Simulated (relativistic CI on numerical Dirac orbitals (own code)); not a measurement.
**One change at a time: Cf2+**

Base calculation: Dirac-Coulomb-Breit CI, separate exchange-only KLI orbitals for each configuration, a model potential for QED, valence Slater integrals scaled by 0.85, P86 correlation energy added to each configuration.

CI space (outside the closed core [Xe] 4f14 5d10 6s2): 5f10 6p6, 5f9 6p6 7s, 5f9 6p6 7p, 5f9 6p6 8s, 5f12 6p4. The list is cut by size and lacks configurations that can hold low levels.

The lowest level and the first level of each name with at least 55 % of one term (blank where a level has no safe partner in the second run):

```tsv
Level	Base (cm⁻¹)	Shift (cm⁻¹)
5f10 6p6 5I_8	0.0	0.0
5f10 6p6 5I_7	8877.6	+0.1
5f10 6p6 5I_6	11849.6	+0.7
5f9 6p6 7s 7H°_8	16085.4	+262.3
5f10 6p6 5G_6	19378.8	+3.4
5f10 6p6 5F_3	20856.2	+2.2
5f10 6p6 3L_9	23614.0	+0.8
5f10 6p6 3K_7	24100.9	+1.7
5f9 6p6 7s 7H°_7	24382.8	+262.9
5f10 6p6 3H_6	26332.9	+2.3
5f10 6p6 3M_10	28157.6	+1.1
5f10 6p6 3P_0	32036.6	+4.8
5f10 6p6 3P_1	32352.6	+3.8
5f9 6p6 7s 7F°_0	33881.7	+262.3
```

Correlation outside the listed configurations is missing or only estimated: errors of thousands of cm⁻¹ between configurations and terms are usual at this charge. Rates and lifetimes follow the computed energies and can be off by large factors. The fine structure of a lone outer electron comes out too small, for d and f at times inverted, and misplaced configurations move strength between like terms.

Task: One thing was changed in a second run, which moved the levels as shown. Which?
A. configuration mixing switched off
B. Slater integrals left unscaled
C. self-excluded LDA correlation estimate
D. QED terms removed
E. Breit term removed
F. one mean potential for all configurations

Result: C. Self-excluded LDA correlation estimate. A correlation estimate moves all levels of a configuration together before mixing; mixed levels move by a weighted share.

LS names give the leading component of a level, which can be under half, so a name can repeat, a term be missing and a line seem to break the LS rules.

Run times: two timed runs behind this needed 2.5 s of wall time each, on one thread (processor not recorded).
